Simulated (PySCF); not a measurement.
Isomers of C7H12Si2, mass 152.048 u with the commonest isotopes. The calculation used PBE0/pcSseg-1 in PySCF (dipole) on a GFN2-xTB geometry, gas phase. One conformer each, none proved a minimum here; rigid rotors.

Task: Order these by rotational constant B, smallest first.
A. `[CH:1]#[C:2][CH2:3][C@@H:4]1[CH2:5][SiH2:6][CH:7]=[C:8]1[SiH3:9]` with C2–C3–C4–C5 -65°, C3–C4–C5–Si6 -93°, C4–C5–Si6–C7 -20°, C5–Si6–C7–C8 11°, C3–C4–C8–C7 100°
B. `[CH:1]#[C:2][Si@@:3]1([SiH3:4])[CH2:5][CH2:6][CH2:7][C:8]1=[CH2:9]` with C2–Si3–C5–C6 88°, Si3–C5–C6–C7 41°, C5–C6–C7–C8 -47°, C6–C7–C8–C9 -150°
C. `[SiH3:1][CH2:2][SiH2:3][c:4]1[cH:5][cH:6][cH:7][cH:8][cH:9]1` with Si1–C2–Si3–C4 -77°, C2–Si3–C4–C5 6°

Result: C (617.0 MHz), B (933.5 MHz), A (953.4 MHz).

Task: Order these by rotational constant C, smallest first.
A. `[SiH3:1][CH2:2][SiH2:3][c:4]1[cH:5][cH:6][cH:7][cH:8][cH:9]1` with Si1–C2–Si3–C4 -77°, C2–Si3–C4–C5 6°
B. `[CH:1]#[C:2][Si@@:3]1([SiH3:4])[CH2:5][CH2:6][CH2:7][C:8]1=[CH2:9]` with C2–Si3–C5–C6 88°, Si3–C5–C6–C7 41°, C5–C6–C7–C8 -47°, C6–C7–C8–C9 -150°
C. `[CH:1]#[C:2][CH2:3][C@@H:4]1[CH2:5][SiH2:6][CH:7]=[C:8]1[SiH3:9]` with C2–C3–C4–C5 -65°, C3–C4–C5–Si6 -93°, C4–C5–Si6–C7 -20°, C5–Si6–C7–C8 11°, C3–C4–C8–C7 100°

Result: A (518.8 MHz), C (593.4 MHz), B (819.6 MHz).

Task: Order these by radius of gyration √(Σ m r²/M), largest first.
A. `[CH:1]#[C:2][Si@@:3]1([SiH3:4])[CH2:5][CH2:6][CH2:7][C:8]1=[CH2:9]` with C2–Si3–C5–C6 88°, Si3–C5–C6–C7 41°, C5–C6–C7–C8 -47°, C6–C7–C8–C9 -150°
B. `[SiH3:1][CH2:2][SiH2:3][c:4]1[cH:5][cH:6][cH:7][cH:8][cH:9]1` with Si1–C2–Si3–C4 -77°, C2–Si3–C4–C5 6°
C. `[CH:1]#[C:2][CH2:3][C@@H:4]1[CH2:5][SiH2:6][CH:7]=[C:8]1[SiH3:9]` with C2–C3–C4–C5 -65°, C3–C4–C5–Si6 -93°, C4–C5–Si6–C7 -20°, C5–Si6–C7–C8 11°, C3–C4–C8–C7 100°

Result: B (2.569 Å), C (2.415 Å), A (2.267 Å).

```csv
SMILES,point group,Ia (u·Å²),Ib (u·Å²),Ic (u·Å²),κ,μa (D),μb (D),μc (D)
C#CC[C@@H]1C[SiH2]C=C1[SiH3],C1,392.32,530.06,851.68,0.04,0.24,0.21,0.16
[SiH3]C[SiH2]c1ccccc1,C1,213.16,819.13,974.22,-0.89,0.36,0.18,0.51
C#C[Si@@]1([SiH3])CCCC1=C,C1,405.29,541.36,616.61,-0.47,0.61,0.03,0.24
```

Time and hardware: 3 timed runs behind this (PBE0/pcSseg-1 NMR shielding; inputs of 21 atoms) needed 47 to 54 s of wall time each, on one thread of Arm Neoverse V2 or Intel Xeon Platinum 8488C. The hosts were shared with other jobs.
